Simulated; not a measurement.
The numbers below are computed, except where a source is named.
All-electron atom: Bi79+ in [He] 2s1 3s1 (not the ground configuration).

Code: a radial shooting solver on a logarithmic mesh with Libxc functionals. Model: Dirac Kohn-Sham, LDA (Slater exchange, Perdew-Wang correlation), spin-unpolarised, spherical densities, point nucleus.

Energy parts (hartree):
part                       energy
total                  -8947.5202
kinetic                11284.7961
electron-nucleus      -20367.2425
Hartree                  200.2894
exchange-correlation     -65.3632

Orbitals (lengths in bohr, moments of r in powers of bohr):
1s1/2: occ. 2; eigenvalue (hartree) -3720.588; <1/r> 103.7; <r^2> 0.0003431
2s1/2: occ. 1; eigenvalue (hartree) -930.5839; <1/r> 26.90; <r^2> 0.004753
3s1/2: occ. 1; eigenvalue (hartree) -397.1085; <1/r> 11.18; <r^2> 0.02535

The highest occupied level is 3s1/2 at -10805.9 eV. The density falls to 0.001 e/bohr^3 at r = 0.42 bohr. Summed over all electrons, <r^2> = 0.03079 bohr^2, which gives a Langevin (diamagnetic) susceptibility term of -0.0244 x 10^-6 cm^3/mol.

Time and hardware: the calculation behind this needed 0.03 s on one thread (processor not recorded).
